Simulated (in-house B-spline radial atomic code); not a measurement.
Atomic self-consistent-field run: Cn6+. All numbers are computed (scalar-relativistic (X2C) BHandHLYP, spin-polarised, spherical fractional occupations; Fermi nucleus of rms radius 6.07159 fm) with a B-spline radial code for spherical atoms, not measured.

Command:
```bash
python run_scf.py task.json out
```
Settings (nuclear radius in fm, mass in u):
```
Z                112
configuration    [Rn] 5f14 6d5 7s1
hamiltonian      x2c
method           bhandhlyp
spin_polarised   True
nucleus          fermi
rms_radius       6.07159
atomic_mass      285.17723
speed_of_light   137.035999084
```

Output (hartree, bohr):
```
 radial grid: 71 intervals, B-splines of order 8, outer radius 36.5672 bohr

 iter        energy (Eh)    residual
    1      -46998.279760    3.24e+00
    2      -47011.430945    3.40e-01
    3      -47013.560730    1.30e-01
    4      -47013.695574    5.38e-02
    5      -47013.712591    1.33e-02
    6      -47013.714119    1.37e-03
    7      -47013.714137    6.69e-04
    8      -47013.714147    2.46e-05
    9      -47013.714147    3.24e-06
   10      -47013.714147    1.23e-07

 total energy                    -47013.71415
 kinetic                           67087.2144
 electron-nucleus                -129959.4637
 Hartree                           16571.4192
 exact exchange                     -350.2563
 exchange-correlation               -362.6278

 orbital      occ     eigenvalue          <r>       <r^2>       <1/r>       r_max
 1s up      1.000     -7042.8135   0.00874939 0.000116914     233.923    0.004117
 1s down    1.000     -7042.8091   0.00874939 0.000116914     233.923    0.004117
 2s up      1.000     -1438.4892    0.0399061  0.00196814      58.581       0.034
 2s down    1.000     -1438.4720     0.039906  0.00196813     58.5813       0.034
 2p up      3.000     -1101.0761    0.0403038  0.00202144     32.9027     0.03057
 2p down    3.000     -1101.0595    0.0403035  0.00202141      32.903     0.03057
 3s up      1.000      -389.5991     0.106632   0.0132056      19.531     0.09948
 3s down    1.000      -389.5912     0.106632   0.0132056     19.5307     0.09948
 3p up      3.000      -299.0323     0.115305   0.0155818     12.9138      0.1068
 3p down    3.000      -299.0254     0.115304   0.0155813      12.914      0.1068
 3d up      5.000      -236.3702     0.108155   0.0136731     11.0785     0.08929
 3d down    5.000      -236.3572     0.108158   0.0136737     11.0782      0.0893
 4s up      1.000      -114.2861     0.229191   0.0595455     8.00178       0.221
 4s down    1.000      -114.2679     0.229204   0.0595513     8.00075       0.221
 4p up      3.000       -84.6901     0.254871    0.073999      5.8125      0.2449
 4p down    3.000       -84.6757     0.254869   0.0739965     5.81221      0.2449
 4d up      5.000       -61.0518     0.265861   0.0813229     5.02827      0.2499
 4d down    5.000       -61.0321      0.26588   0.0813324     5.02769      0.2499
 5s up      1.000       -32.1365     0.455146     0.23187      3.5732      0.4412
 5s down    1.000       -32.0944     0.455293    0.232034     3.57209      0.4413
 5p up      3.000       -22.2124      0.52116    0.304959     2.72515      0.5003
 5p down    3.000       -22.1751     0.521361    0.305176     2.72358      0.5005
 4f up      7.000       -40.2504     0.252771   0.0736102      4.6283      0.2105
 4f down    7.000       -40.2386     0.252751   0.0735969     4.62857      0.2105
 5d up      5.000       -13.6202     0.592987    0.398269     2.27393      0.5546
 5d down    5.000       -13.5807     0.593122    0.398276     2.27219       0.555
 6s up      1.000        -8.3760     0.932286    0.967754     1.55233      0.8782
 6s down    1.000        -8.2376      0.92417    0.950779     1.57164      0.8744
 6p up      3.000        -5.5969      1.13495     1.43571     1.16914        1.05
 6p down    3.000        -5.3546      1.12036     1.40016     1.19073        1.04
 5f up      7.000        -5.9845     0.708433    0.582229     1.82769      0.6136
 5f down    7.000        -5.9417       0.7029    0.571751     1.83887      0.6129
 6d up      5.000        -3.2188      1.46162     2.39163    0.877104       1.316
 7s up      1.000        -2.8560       1.9202     4.08192    0.702282       1.827
```


One-electron X2C: radii and densities carry no picture-change correction, so inner-shell <1/r> comes out high (for 1s by about 2 % at Z = 33, 5 % at 54, 10 % at 75, 30 % at 118) and <r> low.

Time and hardware: the calculation behind this took 0.45 s of wall time on one thread (processor not recorded).
